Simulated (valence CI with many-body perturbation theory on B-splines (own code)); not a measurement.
**E1 transitions of Ds XCVIII**

Level of theory: valence CI with perturbative core correlation (CI+MBPT): three valence electrons over a frozen Dirac-Fock core [Ne], radial functions for each j: 11 s, 11 p, 10 d, 8 f, 5 g, 2 h, with the one-electron correlation potential Σ1, the two-electron term Σ2, the three-electron term Σ3, Breit, model QED; selected CI, second order for the rest, scaled by the run's own slope (own B-spline code, finite nucleus).

No measured spectrum was set against this ion. As an estimate, large intervals hold to a few tenths of a per cent, small ones and those within an open d or f shell to about a per cent.

Lines 151 to 200 of 555 in falling wavelength, among levels below 87790 × 10³ cm⁻¹, chosen from the strongest by gf and those to the six lowest levels. Wavelengths and rates use the calculated energies. Electric multipoles are in the length gauge, E1 and E2 with the static RPA response of the core. Weak lines are less certain than strong ones. Lines between different terms over intervals too small for the method are left out, as are lines whose strength nearly cancels. The highest levels of a list are the least certain.

Levels are named by their leading jj configuration (3d3/2^4 stands for four electrons in 3d with j = 3/2), which in mixed levels can hold well under half, so a name can repeat and another be missing. Letters in brackets count levels of one name in rising energy.

| λ vac (nm) | Upper | Lower | A (s⁻¹) | S (a.u.) |
| --- | --- | --- | --- | --- |
| 1.002 | (3s 3p1/2 4p3/2) J=5/2 | (3s 3p1/2 4s) J=3/2 | 2.46e+13 | 7.34e-02 |
| 1.001 | (3s^2 4d3/2) J=3/2 | (3s^2 4p1/2) J=1/2 | 2.42e+13 | 4.78e-02 |
| 1.000 | (3s 3p1/2 4p3/2) J=3/2 [a] | (3s 3p1/2 4s) J=1/2 [a] | 2.54e+13 | 5.02e-02 |
| 0.9989 | (3s^2 4p3/2) J=3/2 | (3s^2 4s) J=1/2 | 2.69e+13 | 5.28e-02 |
| 0.9986 | (3s 3p1/2 4d3/2) J=5/2 | (3s 3p1/2 4p1/2) J=3/2 | 1.44e+13 | 4.25e-02 |
| 0.9950 | (3s 3p1/2 4p3/2) J=3/2 [b] | (3s 3p1/2 4s) J=3/2 | 1.22e+13 | 2.38e-02 |
| 0.9932 | (3s 3p1/2 4d3/2) J=3/2 [a] | (3s 3p1/2 4p1/2) J=1/2 [a] | 2.35e+13 | 4.54e-02 |
| 0.9894 | (3p1/2^2 4d3/2) J=3/2 | (3p1/2^2 4p1/2) J=1/2 | 2.20e+13 | 4.20e-02 |
| 0.9889 | (3s 3p1/2 4d3/2) J=3/2 [b] | (3s 3p1/2 4p1/2) J=3/2 | 1.16e+13 | 2.21e-02 |
| 0.9824 | (3s^2 4f5/2) J=5/2 | (3s 3p1/2 4p1/2) J=3/2 | 9.96e+12 | 2.80e-02 |
| 0.9791 | (3s 3p1/2 4d5/2) J=3/2 | (3p1/2^2 4s) J=1/2 | 8.18e+12 | 1.52e-02 |
| 0.5147 | (3s^2 3p3/2) J=3/2 | (3s 3p1/2^2) J=1/2 | 7.21e+10 | 1.94e-05 |
| 0.4162 | (3p3/2 3d3/2 3d5/2) J=9/2 [a] | (3s 3d3/2 3d5/2) J=7/2 [b] | 8.69e+12 | 3.09e-03 |
| 0.4158 | (3p3/2^2 3d5/2) J=7/2 | (3s 3p3/2 3d5/2) J=5/2 [b] | 3.37e+13 | 9.57e-03 |
| 0.4148 | (3p3/2 3d3/2 3d5/2) J=7/2 [a] | (3s 3d3/2 3d5/2) J=7/2 [b] | 1.28e+13 | 3.60e-03 |
| 0.4138 | (3p3/2 3d3/2 3d5/2) J=3/2 [a] | (3s 3d3/2 3d5/2) J=3/2 [b] | 2.24e+13 | 3.13e-03 |
| 0.4137 | (3s 3p1/2 3p3/2) J=3/2 [a] | (3s^2 3p1/2) J=1/2 | 1.07e+12 | 1.50e-04 |
| 0.4136 | (3p3/2 3d3/2 3d5/2) J=5/2 [b] | (3s 3d3/2 3d5/2) J=3/2 [b] | 1.48e+13 | 3.11e-03 |
| 0.4135 | (3p3/2^2 3d3/2) J=1/2 | (3s 3p3/2 3d3/2) J=1/2 [b] | 5.91e+13 | 4.12e-03 |
| 0.4134 | (3s 3p3/2 3d3/2) J=5/2 [b] | (3s^2 3d3/2) J=3/2 | 1.12e+13 | 2.35e-03 |
| 0.4132 | (3p3/2 3d5/2^2) J=5/2 [a] | (3s 3d5/2^2) J=3/2 | 3.72e+13 | 7.77e-03 |
| 0.4124 | (3s 3p3/2 3d5/2) J=5/2 [a] | (3s^2 3d5/2) J=5/2 | 1.98e+13 | 4.11e-03 |
| 0.4124 | (3p3/2^2 3d5/2) J=1/2 | (3s 3p3/2 3d5/2) J=3/2 [b] | 5.73e+13 | 3.97e-03 |
| 0.4119 | (3p3/2 3d3/2 3d5/2) J=5/2 [a] | (3s 3d3/2 3d5/2) J=5/2 [b] | 4.82e+13 | 9.98e-03 |
| 0.4118 | (3p3/2 3d5/2^2) J=5/2 [a] | (3s 3d5/2^2) J=7/2 | 3.26e+13 | 6.74e-03 |
| 0.4115 | (3p3/2^2 3d3/2) J=7/2 | (3s 3p3/2 3d3/2) J=5/2 [c] | 1.99e+14 | 5.47e-02 |
| 0.4115 | (3p3/2 3d3/2 3d5/2) J=9/2 [a] | (3s 3d3/2 3d5/2) J=7/2 [a] | 4.77e+13 | 1.64e-02 |
| 0.4115 | (3p3/2 3d5/2^2) J=7/2 [a] | (3s 3d5/2^2) J=7/2 | 2.19e+13 | 6.01e-03 |
| 0.4113 | (3p3/2^2 3d5/2) J=7/2 | (3s 3p3/2 3d5/2) J=7/2 [b] | 3.10e+13 | 8.52e-03 |
| 0.4112 | (3p3/2^2 3d5/2) J=9/2 | (3s 3p3/2 3d5/2) J=7/2 [b] | 1.18e+14 | 4.06e-02 |
| 0.4112 | (3p1/2 3p3/2^2) J=3/2 | (3s 3p1/2 3p3/2) J=1/2 | 4.82e+13 | 6.62e-03 |
| 0.4111 | (3s 3p3/2^2) J=5/2 | (3s^2 3p3/2) J=3/2 | 3.84e+13 | 7.89e-03 |
| 0.4109 | (3p3/2^2 3d3/2) J=3/2 [a] | (3s 3p3/2 3d3/2) J=3/2 [b] | 2.85e+13 | 3.90e-03 |
| 0.4108 | (3p3/2 3d5/2^2) J=9/2 | (3s 3d5/2^2) J=7/2 | 4.24e+13 | 1.45e-02 |
| 0.4107 | (3p3/2 3d3/2^2) J=7/2 | (3s 3d3/2^2) J=5/2 | 2.02e+14 | 5.53e-02 |
| 0.4107 | (3p3/2 3d3/2 3d5/2) J=7/2 [b] | (3s 3d3/2 3d5/2) J=5/2 [b] | 7.68e+13 | 2.10e-02 |
| 0.4107 | (3p3/2 3d3/2 3d5/2) J=11/2 | (3s 3d3/2 3d5/2) J=9/2 | 1.75e+14 | 7.16e-02 |
| 0.4107 | (3p3/2 3d3/2^2) J=5/2 | (3s 3d3/2^2) J=5/2 | 2.01e+13 | 4.13e-03 |
| 0.4106 | (3s 3p1/2 3d3/2) J=3/2 [a] | (3s 3p1/2^2) J=1/2 | 1.42e+11 | 1.95e-05 |
| 0.4106 | (3p3/2 3d3/2 3d5/2) J=7/2 [b] | (3s 3d3/2 3d5/2) J=7/2 [b] | 5.38e+13 | 1.47e-02 |
| 0.4105 | (3p1/2 3p3/2 3d5/2) J=3/2 [a] | (3s 3p1/2 3d5/2) J=3/2 | 4.06e+13 | 5.54e-03 |
| 0.4103 | (3p1/2 3p3/2 3d3/2) J=5/2 [b] | (3s 3p1/2 3d3/2) J=3/2 [b] | 5.38e+13 | 1.10e-02 |
| 0.4100 | (3p1/2 3p3/2 3d5/2) J=7/2 [a] | (3s 3p1/2 3d5/2) J=7/2 | 9.28e+12 | 2.52e-03 |
| 0.4100 | (3s 3p3/2 3d3/2) J=5/2 [a] | (3s 3p1/2 3p3/2) J=3/2 [b] | 2.24e+13 | 4.56e-03 |
| 0.4099 | (3p3/2 3d5/2^2) J=5/2 [a] | (3s 3d5/2^2) J=5/2 | 4.34e+13 | 8.85e-03 |
| 0.4098 | (3p3/2 3d3/2 3d5/2) J=5/2 [c] | (3s 3d3/2 3d5/2) J=3/2 [b] | 3.18e+13 | 6.48e-03 |
| 0.4096 | (3p1/2 3p3/2 3d5/2) J=5/2 [a] | (3s 3p1/2 3d5/2) J=5/2 [b] | 2.56e+13 | 5.20e-03 |
| 0.4095 | (3p3/2 3d5/2^2) J=7/2 [a] | (3s 3d5/2^2) J=5/2 | 8.18e+13 | 2.22e-02 |
| 0.4093 | (3p1/2 3p3/2 3d5/2) J=9/2 | (3s 3p1/2 3d5/2) J=7/2 | 3.00e+13 | 1.02e-02 |
| 0.4093 | (3p3/2^2 3d3/2) J=5/2 | (3s 3p3/2 3d3/2) J=3/2 [b] | 1.27e+14 | 2.57e-02 |

A run of the calculation behind this needed 82 s of wall time on one thread of Arm Neoverse V1. The host was shared with other jobs, which can slow a run.
